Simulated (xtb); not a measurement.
xtb input (GFN1-xTB):

```bash
xtb mol.xyz --gfn 1 --sp --chrg 1 --uhf 0
```
mol.xyz:
```
3

Sb     0.02374638    -0.01419423     0.32164804
F      0.65368493     1.21433598    -0.91274954
F     -0.78824778    -1.13390200    -0.90992269
```

End of the output:

```
         :::::::::::::::::::::::::::::::::::::::::::::::::::::
         ::                     SUMMARY                     ::
         :::::::::::::::::::::::::::::::::::::::::::::::::::::
         :: total energy             -12.242196138545 Eh    ::
         :: gradient norm              0.008819462610 Eh/a0 ::
         :: HOMO-LUMO gap              3.396686191583 eV    ::
         ::.................................................::
         :: SCC energy               -12.248683870096 Eh    ::
         :: -> electrostatic           0.278736389318 Eh    ::
         :: repulsion energy           0.006923602952 Eh    ::
         :: dispersion energy         -0.000435871401 Eh    ::
         :: halogen bond corr.         0.000000000000 Eh    ::
         :: add. restraining           0.000000000000 Eh    ::
         :: total charge               1.000000000000 e     ::
         :::::::::::::::::::::::::::::::::::::::::::::::::::::

           -------------------------------------------------
          |                Property Printout                |
           -------------------------------------------------

    * Orbital Energies and Occupations

         #    Occupation            Energy/Eh            Energy/eV
      -------------------------------------------------------------
         1        2.0000           -1.3097542             -35.6402
         2        2.0000           -1.1652789             -31.7089
         3        2.0000           -1.1369194             -30.9372
         4        2.0000           -0.8921756             -24.2773
         5        2.0000           -0.8847499             -24.0753
         6        2.0000           -0.8834601             -24.0402
         7        2.0000           -0.8658272             -23.5604
         8        2.0000           -0.8578089             -23.3422
         9        2.0000           -0.8490730             -23.1045 (HOMO)
        10                         -0.7242470             -19.7078 (LUMO)
        11                         -0.5952530             -16.1977
        12                         -0.5830662             -15.8660
        13                         -0.5106495             -13.8955
        14                         -0.5079833             -13.8229
        15                         -0.4735737             -12.8866
        16                         -0.4457133             -12.1285
        17                         -0.3182425              -8.6598
      -------------------------------------------------------------
Note: The following floating-point exceptions are signalling: IEEE_DENORMAL
normal termination of xtb
                  HL-Gap            0.1248259 Eh            3.3967 eV
             Fermi-level           -0.7866600 Eh          -21.4061 eV

  Mulliken/CM5 charges         n(s)   n(p)   n(d)
     1Sb    1.18266  1.25564   1.970  1.456  0.391
     2F    -0.09133 -0.12782   1.812  5.279  0.000
     3F    -0.09133 -0.12782   1.812  5.279  0.000

Wiberg/Mayer (AO) data.
largest (>0.10) Wiberg bond orders for each atom

 ---------------------------------------------------------------------------
     #   Z sym  total        # sym  WBO       # sym  WBO       # sym  WBO
 ---------------------------------------------------------------------------
     1  51 Sb   2.849 --     3 F    1.424     2 F    1.424
     2   9 F    1.497 --     1 Sb   1.424
     3   9 F    1.497 --     1 Sb   1.424
 ---------------------------------------------------------------------------

Topologies differ in total number of bonds
Writing topology from bond orders to xtbtopo.mol

 dipole moment from electron density (au)
     X       Y       Z
   0.1353  -0.0809   1.8326  total (Debye):    4.675

           -------------------------------------------------
          | TOTAL ENERGY              -12.242196138545 Eh   |
          | GRADIENT NORM               0.008819462610 Eh/α |
          | HOMO-LUMO GAP               3.396686191583 eV   |
           -------------------------------------------------

------------------------------------------------------------------------
------------------------------------------------------------------------
 total:
 SCF:
```
